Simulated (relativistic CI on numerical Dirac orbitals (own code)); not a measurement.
**One change at a time: Th L**

Base calculation: Dirac-Coulomb-Breit CI, separate exchange-only KLI orbitals for each configuration, model QED, unscaled Slater integrals.

CI space (outside the closed core [Ar] 3d10): 4s2 4p6 4d5, 4s2 4p6 4d4 4f, 4s2 4p5 4d6, 4s2 4p5 4d5 4f, 4s 4p6 4d6, 4s 4p6 4d5 4f, 4s2 4p6 4d4 5s, 4s2 4p6 4d3 4f 5s, 4s2 4p6 4d4 5p, 4s2 4p6 4d4 5d, 4s2 4p5 4d5 5s, 4p6 4d6 4f, 4s2 4p6 4d4 5f, 4s 4p6 4d4 4f 5s, 4s2 4p6 4d3 5s 5p, 4s2 4p6 4d4 5g, 4s2 4p6 4d4 6s, 4p6 4d7, 4p5 4d8, 4p5 4d7 4f, 4s2 4p6 4d3 5s2, 4s2 4p6 4d2 4f 5s2, 4s2 4p5 4d3 4f 5s2, 4s 4p6 4d3 4f 5s2. Double excitations out of closed p, d and f shells are left out; levels of such configurations are missing from the list, as are those of other unlisted configurations, and high levels can miss mixing partners. These lack a partner that the ground configuration has and come out too high: 4s2 4p5 4d5 5s.

Variants: (1) valence Slater integrals scaled by 0.9; (2) only the first configuration. Shifts of the energy above 4s2 4p6 4d5 2D_5/2, in cm⁻¹, for the lowest level and the first level of each name with at least 55 % of one term (blank where a level changes its place among those of its configuration and J or its character, or is not in the variant):

| Level | Base | Δ(1) | Δ(2) |
| --- | --- | --- | --- |
| 4s2 4p6 4d5 2D_5/2 | 0 | 0 | 0 |
| 4s2 4p6 4d5 2D_3/2 | 551687 | -13135 | -3675 |
| 4s2 4p6 4d5 4G_9/2 | 795318 | +2379 | +5335 |
| 4s2 4p6 4d5 2I_13/2 | 810925 | +772 | +7868 |
| 4s2 4p6 4d5 4D_1/2 | 815805 | +735 | +3014 |
| 4s2 4p6 4d5 2G_7/2 | 862795 | -4194 | +5287 |
| 4s2 4p6 4d5 4F_5/2 | 874384 | -5618 | -821 |
| 4s2 4p6 4d5 2P_3/2 | 1005331 | -18618 | +1740 |

At this charge energies of transitions that change n are usually good to better than 1 %, and those within a shell (Δn = 0) to a few per cent.

Ionisation energy from the two ground configurations alone: base 2737.4 eV. The NIST ASD value (theoretical) is 2737 eV.

LS names give the leading component of a level, which can be under half, so a name can repeat, a term be missing and a line seem to break the LS rules.

Timing: 3 timed runs behind this took 0.05 to 9.2 s of wall time each, on one thread of Intel Xeon 6975P-C (Granite Rapids). The hosts were shared with other jobs, which can slow a run.
